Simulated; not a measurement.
Species: Fr48+. Configuration: [Ar] 3d10 4s2 4p5.75 4d3 5s0.25 (fractional occupations, a model configuration).

All-electron calculation, scalar-relativistic Kohn-Sham, PBE, spin-polarised, spherical densities, finite nucleus; open shells are filled with parallel spins first (spin-orbit coupling, left out, can overturn this in heavy ions); Fermi nuclear charge, rms radius 5.6951 fm. Program: a radial shooting solver on a logarithmic mesh with Libxc functionals.

Energy parts (hartree):
part                       energy
total                 -22620.5836
kinetic                26259.7851
electron-nucleus      -53148.4192
Hartree                 4597.5289
exchange-correlation    -329.4784

Orbitals (lengths in bohr, moments of r in powers of bohr; <r^-3> diverges for s and p1/2; r(max) is where P^2 peaks):
| orbital | occ. | eigenvalue (hartree) | <1/r> | <r^-3> | r(max) | <r^2> |
|---|---|---|---|---|---|---|
| 1s up | 1 | -3812.147 | 111.3 | - | 0.008955 | 0.0003057 |
| 1s down | 1 | -3812.127 | 111.3 | - | 0.008955 | 0.0003057 |
| 2s up | 1 | -770.2336 | 26.22 | - | 0.05253 | 0.004594 |
| 2s down | 1 | -770.0646 | 26.22 | - | 0.05252 | 0.004594 |
| 2p up | 3 | -665.1930 | 22.51 | 37620 | 0.04425 | 0.003999 |
| 2p down | 3 | -665.0459 | 22.52 | 37630 | 0.04425 | 0.003998 |
| 3s up | 1 | -254.2267 | 9.819 | - | 0.1475 | 0.02883 |
| 3s down | 1 | -254.1331 | 9.820 | - | 0.1475 | 0.02881 |
| 3p up | 3 | -224.4312 | 8.767 | 9195 | 0.1486 | 0.03009 |
| 3p down | 3 | -224.3263 | 8.769 | 9198 | 0.1486 | 0.03006 |
| 3d up | 5 | -197.0736 | 8.181 | 1074 | 0.1209 | 0.02472 |
| 3d down | 5 | -196.9246 | 8.181 | 1074 | 0.1210 | 0.02471 |
| 4s up | 1 | -116.9184 | 4.697 | - | 0.3150 | 0.1155 |
| 4s down | 1 | -116.4517 | 4.697 | - | 0.3149 | 0.1156 |
| 4p up | 3 | -105.9755 | 4.291 | 3027 | 0.3284 | 0.1260 |
| 4p down | 2.75 | -105.5154 | 4.288 | 3022 | 0.3284 | 0.1261 |
| 4d up | 3 | -95.13719 | 4.007 | 346.8 | 0.3224 | 0.1255 |
| 4d down | 0 | -94.67905 | 4.005 | 346.8 | 0.3224 | 0.1257 |
| 4f up | 0 | -85.15155 | 3.754 | 86.48 | 0.2660 | 0.1049 |
| 4f down | 0 | -84.77183 | 3.760 | 86.99 | 0.2650 | 0.1047 |
| 5s up | 0.25 | -66.68326 | 2.698 | - | 0.5656 | 0.3380 |
| 5s down | 0 | -66.43742 | 2.696 | - | 0.5662 | 0.3385 |
| 5p up | 0 | -61.72284 | 2.508 | 1318 | 0.5933 | 0.3702 |
| 5p down | 0 | -61.48181 | 2.507 | 1317 | 0.5939 | 0.3705 |
| 5d up | 0 | -56.65808 | 2.367 | 153.6 | 0.6062 | 0.3875 |
| 5d down | 0 | -56.41993 | 2.367 | 153.8 | 0.6067 | 0.3878 |
| 6s up | 0 | -43.20194 | 1.765 | - | 0.8964 | 0.7869 |

The highest occupied level is 5s up at -1814.5 eV. The configuration is held as typed, so some empty levels lie below it. Summed over all electrons, <r^2> = 1.936 bohr^2, which gives a Langevin (diamagnetic) susceptibility term of -1.53 x 10^-6 cm^3/mol. The spin density at the nucleus is 2169 e/bohr^3 (1s -8, 2s -62, 3s -6, 4s 6, 5s 2240). Spin moment in Bohr magnetons: 3.5. The electron density at the nucleus is 4.464e+06 e/bohr^3 (large components only). The density falls to 0.001 e/bohr^3 at r = 1.03 bohr.

Run on one thread of a shared host, so times are rough (Arm Neoverse V2): 0.2 s of CPU time, 0.2 s wall, 14 iterations on 2189 mesh points.
